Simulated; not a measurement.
Reaction (substitution at a C–In bond): `C=[CH][InH][F]` + `[SiH3][TeH]` → `C=C[Te][SiH3]` + `[F][InH2]`

Isolated molecules relaxed with PBE0-D4/def2-TZVP; ΔE leaves out vibrations. CCSD(T)/CBS is the MP2 limit (def2-TZVPP, def2-QZVPP) plus CCSD(T) − MP2 in def2-TZVPP, frozen cores. def2 core potentials past Kr. For In, Te outer-core shells are correlated without core-valence functions, which leaves a few kJ/mol of doubt a bond. One conformer a species, not always the lowest.

| species | MP2/def2-TZVPP energy (Eh) |
| --- | --- |
| `C=[CH][InH][F]` | -367.64139 |
| `[SiH3][TeH]` | -558.88479 |
| `C=C[Te][SiH3]` | -636.10482 |
| `[F][InH2]` | -290.41187 |

(1) Work out ΔE.

(2) What do rigid-rotor, harmonic-oscillator terms from PBE0-D4/def2-TZVP frequencies (298.15 K, 1 bar) make of the CCSD(T)/CBS value? (An estimate is asked.)

Largest T1 diagnostic among the species: 0.016.

Results:

(1) ΔE = (-636.10482) + (-290.41187) − (-367.64139) − (-558.88479) = 0.00949 Eh = +6.0 kcal/mol. CCSD(T)/CBS gives +6.2 kcal/mol.

(2) The calculation gave: ΔZPE = -0.3 kcal/mol, ΔH = +5.9 kcal/mol, ΔS = -2 J/(mol·K), ΔG = +6.0 kcal/mol. Modes under 50 cm⁻¹ make the entropy rough.

In def2-TZVPP, CCSD(T) changes the Hartree–Fock value by −0.9 kcal/mol (the triples alone add −0.4 kcal/mol) and MP2 changes it by −1.4 kcal/mol. From BLYP to BHLYP (50 % exact exchange), in def2-TZVPP and without D4, ΔE moves by +1.1 kcal/mol.

Wall times of runs on species here (4 to 10 atoms): PBE0-D4/def2-TZVPP single point (4 runs), 0.9 to 7 s each; PBE0-D4/def2-TZVP vibrational analysis (4 runs), 18 s to 4.8 min each. They ran on 2 to 4 threads (processor not recorded). The program was a development build.
